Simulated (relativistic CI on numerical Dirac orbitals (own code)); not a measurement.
## Fr LXXIV: sensitivity of the levels to the model

Base calculation: Dirac-Coulomb-Breit CI, KLI orbitals optimised for each configuration, model QED (radiative potential, 1s self-energy scaled to tabulated hydrogen-like ionisation energies), unscaled Slater integrals.

Configuration list (outside the closed core [Ne]): 3s²3p², 3s²3p3d, 3s3p³, 3s²3d², 3p⁴, 3s3p²3d, 3p²3d², 3s3p3d², 3p³3d, 3s²3d4s, 3s²3d4p, 3s²3p4s, 3s3p3d4s, 3p³4s, 3s3p3d4p, 3s²3p4p. Levels of other configurations are missing.

The lowest level and the first level of each name with at least 55 % of one term (blank where a level has no safe partner in the second run):

```tsv
Level	Base (eV)	Shift (eV)
3s²3p² ³P0	0.00	0.00
3s²3p² ³P1	775.88	+0.35
3s²3p² ¹D2	787.01	+0.81
3s²3p3d ³F°2	1045.94	-1.57
3s²3p² ³P2	1572.29	+3.54
3s²3p² ¹S0	1597.38	+5.23
3s3p³ ³D°3	1784.31	+5.31
3s3p³ ³P°0	1796.17	+15.25
3s²3p3d ³P°0	1879.63	-13.39
3s²3p3d ³F°4	2010.27	+0.66
3s3p²3d ⁵D0	2020.45	-0.95
3s²3p3d ³D°3	2049.02	-1.66
3s²3p3d ¹P°1	2062.63	-1.14
3s3p²3d ³G5	2220.73	-3.33
```

At this charge energies of transitions that change n are usually good to better than 1 %, and those within a shell (Δn = 0) to a few per cent.

Question: One thing was changed in a second run, which moved the levels as shown. Which?
A. valence Slater integrals scaled by 0.9
B. QED terms removed
C. configuration mixing switched off
D. Breit term removed

Answer: C. Configuration mixing switched off. Without mixing, levels that were pushed by configurations of the same parity and J return to their single-configuration places.

LS names give the leading component of a level, which can be under half, so a name can repeat, a term be missing and a line seem to break the LS rules.

Cost: of two timed runs behind this, the shorter took 0.7 s of wall time and the longer 0.75 s, on one thread (processor not recorded).
